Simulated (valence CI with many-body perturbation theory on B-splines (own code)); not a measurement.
## Ladder of approximations for Sg24+

Calculated by valence CI with perturbative core correlation (CI+MBPT): four valence electrons over a frozen Dirac-Fock core [Xe] 4f14 5d10, a basis of 8 s, 8 p, 9 d, 9 f, 6 g, 3 h, 2 i functions for each j, with the one-electron correlation potential Σ1 (screened to all orders), the two-electron term Σ2, the three-electron term Σ3, Breit, model QED; selected single and double excitations, second order for the rest, scaled by the run's own slope (own B-spline code, finite nucleus).

No measured spectrum was set against this ion. As an estimate, terms of the open shell hold to a few per cent of their energy, and close levels can change places; configurations with another count of f electrons can be misplaced by thousands of cm⁻¹. Core correlation moves these levels by up to 20000 cm⁻¹, and in measured spectra 5 to 20 % of such shifts remained as error; rates that hang on mixing are uncertain with them. The start configuration was taken from a lighter ion of the sequence.

Each rung adds one term. CI alone is the Dirac-Coulomb CI over the frozen core; QED comes last and gives the full result, which names the levels. Energies are above (5f5/2^2 6s^2) J=4 on the same rung, in eV.

Levels are named by their leading jj configuration (3d3/2^4 stands for four electrons in 3d with j = 3/2), which in mixed levels can hold well under half, so a name can repeat and another be missing. Letters in brackets count levels of one name in rising energy.

```
                     Level  CI alone    + Σ1    + Σ2    + Σ3  + Breit    Full
        (5f5/2^2 6s^2) J=2     1.648   1.657   1.589   1.593    1.609   1.610
          (5f5/2^3 6s) J=4     6.944   7.284   5.772   5.802    5.263   4.686
    (5f5/2 5f7/2 6s^2) J=5     5.143   5.286   5.360   5.353    5.209   5.231
          (5f5/2^3 6s) J=5     8.170   8.518   7.130   7.145    6.590   6.012
        (5f5/2^2 6s^2) J=0     6.275   6.304   6.049   6.068    6.091   6.089
    (5f5/2 5f7/2 6s^2) J=4     6.029   6.173   6.287   6.287    6.152   6.174
    (5f5/2 5f7/2 6s^2) J=3     6.105   6.251   6.293   6.291    6.167   6.189
          (5f5/2^3 6s) J=1    10.075  10.426   8.852   8.895    8.381   7.805
    (5f5/2 5f7/2 6s^2) J=6     8.246   8.425   8.338   8.333    8.144   8.170
      (5f5/2^3 6s) J=2 [a]    10.573  10.925   9.414   9.463    8.944   8.367
    (5f5/2 5f7/2 6s^2) J=2     8.603   8.752   8.635   8.639    8.522   8.543
      (5f5/2^3 6s) J=2 [b]    11.806  12.169  10.519  10.562   10.039   9.465
    (5f5/2 5f7/2 6s^2) J=1     9.814   9.969   9.753   9.769    9.669   9.689
(5f5/2^2 5f7/2 6s) J=6 [a]    11.925  12.409  11.076  11.106   10.413   9.857
          (5f5/2^3 6s) J=3    12.495  12.868  11.306  11.341   10.804  10.229
(5f5/2^2 5f7/2 6s) J=5 [a]    12.463  12.925  11.572  11.583   10.921  10.359
(5f5/2^2 5f7/2 6s) J=4 [a]    13.710  14.183  12.779  12.790   12.130  11.572
(5f5/2^2 5f7/2 6s) J=2 [a]    13.918  14.402  12.967  13.038   12.392  11.837
        (5f7/2^2 6s^2) J=4    11.604  11.894  12.081  12.076   11.803  11.847
(5f5/2^2 5f7/2 6s) J=3 [a]    14.137  14.618  13.143  13.170   12.515  11.959
        (5f7/2^2 6s^2) J=6    12.104  12.364  12.289  12.280   12.012  12.052
(5f5/2^2 5f7/2 6s) J=7 [a]    14.281  14.801  13.414  13.442   12.700  12.149
(5f5/2^2 5f7/2 6s) J=5 [b]    14.252  14.729  13.445  13.440   12.764  12.203
(5f5/2^2 5f7/2 6s) J=1 [a]    15.299  15.775  14.311  14.379   13.747  13.188
(5f5/2^2 5f7/2 6s) J=6 [b]    15.447  15.932  14.451  14.458   13.756  13.197
(5f5/2^2 5f7/2 6s) J=4 [b]    15.293  15.789  14.424  14.435   13.755  13.199
(5f5/2^2 5f7/2 6s) J=2 [b]    15.501  15.979  14.546  14.591   13.948  13.388
(5f5/2^2 5f7/2 6s) J=4 [c]    15.838  16.334  14.845  14.868   14.201  13.645
(5f5/2^2 5f7/2 6s) J=3 [b]    15.822  16.298  14.862  14.878   14.235  13.674
    (5f5/2^2 5f7/2 6s) J=8    15.979  16.508  15.035  15.058   14.294  13.742
    (5f5/2^2 5f7/2 6s) J=0    16.487  16.973  15.343  15.426   14.786  14.229
```

(1) How does the ionisation energy move along the ladder, and which term matters most?

Results:

(1) CI alone 580.00, + Σ1 582.81, + Σ2 585.03, + Σ3 584.93, + Breit 584.91, + QED 585.03 eV. The largest step is Σ1, 2.81 eV.

The calculation behind this took 9.2 min of wall time on one thread of Intel Xeon at 2.3 GHz. The host was shared with other jobs.
